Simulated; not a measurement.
A set of 12 reactions (redistribution), with CCSD(T)/CBS values in kJ/mol:

```tsv
reaction	ΔE
`[BH2][GeH]([CH3])[CH3]` + `C[N](C)[W]([OH])(=[S])=[S]` → `[BH2][GeH]([CH3])[OH]` + `C[N](C)[W]([CH3])(=[S])=[S]`	48.0
`BB(C)BCl` + `[SiH3][SiH2][SiH3]` → `B[SiH2][SiH3]` + `CB([SiH3])BCl`	33.7
`N[SiH2]C(F)[SiH3]` + `O[SiH2][SiH3]` → `N[SiH2][SiH2][SiH3]` + `OC(F)[SiH3]`	124.3
`CO[SiH](F)O[SiH2]F` + `C=C[SiH](F)[GeH3]` → `C=C[SiH](F)[SiH2]F` + `CO[SiH](F)[O][GeH3]`	120.1
`[NH2][AlH][BH]F` + `BB(F)OC` → `BB(F)BF` + `C[O][AlH][NH2]`	13.1
`CBC[SiH2]O` + `CO[SiH](O)F` → `CBO[SiH](O)F` + `CC[SiH2]O`	-163.4
`CO[SiH](N)F` + `CN[SiH2][SiH3]` → `CO[SiH2]F` + `CN[SiH2][SiH2]N`	37.1
`F[Si](F)(O[SiH3])O[SiH3]` + `[Cl][GeH]1[CH2][O]1` → `F[Si](Cl)(O[SiH3])O[SiH3]` + `[F][GeH]1[CH2][O]1`	72.4
`P[SiH2]CCl` + `[SiH3]Br` → `[SiH3]P` + `ClC[SiH2]Br`	-0.2
`[InH2][I]` + `FC[SiH2]CF` → `F[CH2][InH][I]` + `FC[SiH3]`	12.0
`C[O][AlH][F]` + `[OH][GeH]([F])[S][SiH3]` → `C[O][AlH][S][SiH3]` + `[OH][GeH]([F])[F]`	55.6
`CO[SiH](F)O[SiH2]F` + `F[SiH](Cl)[NH][GeH3]` → `CO[SiH](F)O[SiH2]Cl` + `F[SiH](F)[NH][GeH3]`	-4.0
```

Isolated molecules relaxed with PBE0-D4/def2-TZVP; ΔE leaves out vibrations. CCSD(T)/CBS is the MP2 limit (def2-TZVPP, def2-QZVPP) plus CCSD(T) − MP2 in def2-TZVPP, frozen cores. This one scheme is used for every species. DFT in def2-TZVPP. B3LYP here is the variant with VWN-RPA as its local correlation; programs differ in this. Elements past krypton have def2 core potentials. For Br, Ge, I, In, W outer-core shells are correlated without core-valence functions, which leaves a few kJ/mol of doubt a bond. Scalar relativity is left out up to krypton. Each species was taken in one conformer, which may not be the lowest.

(1) Give the mean, mean absolute and largest difference (level minus CCSD(T)/CBS, kJ/mol) for: PBE-D4, B3LYP-D4, ωB97X-V, ωB97M-V, B2PLYP, PBE, r2SCAN, PBE0, B3LYP, SCS-MP2/def2-TZVPP, CCSD/def2-TZVPP, CCSD(T)/def2-TZVPP, SCS-MP2/def2-QZVPP, HF/CBS(def2). (An estimate is asked.)

The largest T1 diagnostic in the set is 0.021, for `C[N](C)[W]([OH])(=[S])=[S]` (customary mark 0.02).

CCSD(T)/CBS is a level of theory with its own doubt, and the functionals carry their triple-zeta basis error, so these figures describe this set and don't rank the functionals.

Results:

(1) Computed: 
```json
{"level": "PBE-D4", "mean": "-1.7", "mean absolute": "6.6", "largest": "-24.3"}
{"level": "B3LYP-D4", "mean": "-0.4", "mean absolute": "2.8", "largest": "6.5"}
{"level": "ωB97X-V", "mean": "-1.1", "mean absolute": "4.6", "largest": "-9.7"}
{"level": "ωB97M-V", "mean": "0.6", "mean absolute": "2.2", "largest": "7.0"}
{"level": "B2PLYP", "mean": "-0.4", "mean absolute": "1.8", "largest": "5.0"}
{"level": "PBE", "mean": "-1.7", "mean absolute": "6.8", "largest": "-25.7"}
{"level": "r2SCAN", "mean": "0.4", "mean absolute": "4.6", "largest": "11.9"}
{"level": "PBE0", "mean": "-0.8", "mean absolute": "5.3", "largest": "-20.0"}
{"level": "B3LYP", "mean": "-0.3", "mean absolute": "3.0", "largest": "8.1"}
{"level": "SCS-MP2/def2-TZVPP", "mean": "-1.5", "mean absolute": "2.6", "largest": "5.6"}
{"level": "CCSD/def2-TZVPP", "mean": "-0.9", "mean absolute": "1.7", "largest": "-4.4"}
{"level": "CCSD(T)/def2-TZVPP", "mean": "-1.0", "mean absolute": "1.6", "largest": "-4.7"}
{"level": "SCS-MP2/def2-QZVPP", "mean": "-1.0", "mean absolute": "2.7", "largest": "8.9"}
{"level": "HF/CBS(def2)", "mean": "-0.7", "mean absolute": "5.2", "largest": "-11.4"}
```

Wall times of runs on species here (4 to 16 atoms): PBE-D4/def2-TZVPP single point (47 runs), 0.8 to 12 s each on 2 to 4 threads, plus one NVIDIA H100 GPU for 10 of the runs; B3LYP-D4/def2-TZVPP single point (47 runs), 1.2 to 16 s each on 2 to 4 threads, plus one NVIDIA H100 GPU for 10 of the runs; B97M-V/def2-TZVPP single point (29 runs), 3 to 17 s each on 2 to 4 threads, plus one NVIDIA H100 GPU for 4 of the runs; MP2/def2-QZVPP single point (43 runs), 3.9 to 44 s each on 2 to 4 threads, plus one NVIDIA H100 GPU for 9 of the runs; CCSD(T)/def2-QZVPP single point (4 runs), 16 s to 2.6 min each on 2 to 4 threads, plus one NVIDIA H100 GPU for 3 of the runs; PBE0-D4/def2-TZVP vibrational analysis (28 runs), 18 s to 3.4 min each on 2 to 4 threads, plus one NVIDIA H100 GPU for 4 of the runs. They ran on various AMD EPYC, Arm Neoverse and Intel Xeon processors (where recorded). Some hosts and some GPUs were shared, so the times are rough. The program was a development build.
